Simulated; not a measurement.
An input meant for SeO2F2 (charge 0, singlet; atoms displaced at random, 0.08 Å in each coordinate).

```yaml
crystal:
  periodic: [false, false, false]
  atoms:
    - {symbol: Se, position_ang: [0.221473, 0.034002, 0.038197]}
    - {symbol: O, position_ang: [-0.189065, 0.055683, 1.521944]}
    - {symbol: O, position_ang: [-0.548834, 1.336613, -0.402763]}
    - {symbol: F, position_ang: [-0.848834, 1.286613, -0.702763]}
    - {symbol: F, position_ang: [-0.782237, -1.239758, -0.559661]}
basis:
  gaussian: {orbitals: def2-SVPD}
hamiltonian: {xc: {name: wB97}}
scf: {omitted_lower_state_checks: [starts]}
```

```sh
$ dft run in.yaml --threads 4 --pin off --events-out ev --progress --plain --max-ram 3916MiB
```

Output, abridged:

```
Functional definition: wB97
1191 factors; their error is unknown
453 factors; integrals over basis functions are off by at most 3.1e-5 eV
mean field evaluation 1: about -74486.8158 eV, gradient 9.5e1 eV
mean field evaluation 2: about -74179.3160 eV, gradient 3.5e2 eV
mean field evaluation 4: about -74510.8902 eV, gradient 1.7e1 eV
mean field evaluation 8: about -74511.5615 eV, gradient 4.3e-1 eV
mean field evaluation 16: about -74511.5206 eV, gradient 8.2e-2 eV
mean field evaluation 32: about -74512.0167 eV, gradient 3.2e-5 eV
a density is far from that of the atoms, so the factors are made again for it
1322 factors; integrals over basis functions are off by at most 7.3e-4 eV
453 factors; integrals over basis functions are off by at most 2.8e-5 eV
mean field -74512.01662019 eV, -2738.2661047330 hartree, gradient 1.1e-5 eV, S^2 0.000000; 0 other end points of the search recorded, 0 dependent functions left out
reference -74512.01660837 eV, -2738.2661042986 hartree; 34, 34 occupied and 99, 99 virtual orbitals, 1322 factors
Total energy: -74512.01660837 eV, -2738.2661042986 hartree
Checks for a lower state left out: starts
```

Task: Something in this input is off. What?

Result: One atom was put on top of another. Self-consistency was reached. The result belongs to that input, not to the species as meant.

Cost: the run behind this (5 atoms in its input) took 14 s (wall time) on 4 threads of AMD EPYC 7B13. The host was shared with other jobs. The program was a development build.
